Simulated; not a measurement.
Bk LXXIII, configuration [Ar] 3d7. All-electron calculation, scalar-relativistic Kohn-Sham, PBEsol, spin-polarised, spherical densities, finite nucleus; open shells are filled with parallel spins first (spin-orbit coupling, left out, can overturn this in heavy ions); Fermi nuclear charge, rms radius 5.82 fm (estimated from 0.836 A^(1/3) + 0.57 fm). Program: a radial shooting solver on a logarithmic mesh with Libxc functionals.

Normalised radial functions P(r) = r R(r), r in bohr:

r          2p down    3s up
0.0006419   0.0240   0.5210
0.0007966   0.0338   0.5966
0.0009887   0.0476   0.6794
0.001217    0.0660   0.7654
0.001511    0.0928   0.8593
0.001875    0.1301   0.9549
0.002327    0.1822   1.0476
0.002888    0.2545   1.1300
0.003585    0.3540   1.1919
0.004449    0.4898   1.2197
0.005477    0.6652   1.1980
0.006798    0.9055   1.1052
0.008437    1.2172   0.9196
0.01047     1.6099   0.6226
0.013       2.0853   0.2062
0.01613     2.6304  -0.3161
0.02002     3.2087  -0.8961
0.02465     3.7348  -1.4208
0.03059     4.1548  -1.7921
0.03796     4.3329  -1.8185
0.04712     4.1714  -1.3566
0.05848     3.6378  -0.3768
0.07258     2.8084   0.9509
0.09007     1.8661   2.2426
0.1109      1.0577   3.0144
0.1376      0.4697   3.0332
0.1708      0.1578   2.3388
0.212       0.0376   1.3658
0.2631      0.0058   0.5814
0.3266      0.0005   0.1702
0.4053      0.0000   0.0316

2p down: eigenvalue -25813 eV, 0 radial nodes, <r> = 0.0497 bohr, 90 % of the charge inside 0.0814 bohr. 3s up: eigenvalue -11341.5 eV, 2 radial nodes at r = 0.0142, 0.0624 bohr, <r> = 0.132 bohr, 90 % of the charge inside 0.194 bohr.

Timing: the run behind this needed 0.14 s (wall time) on one thread (processor not recorded).
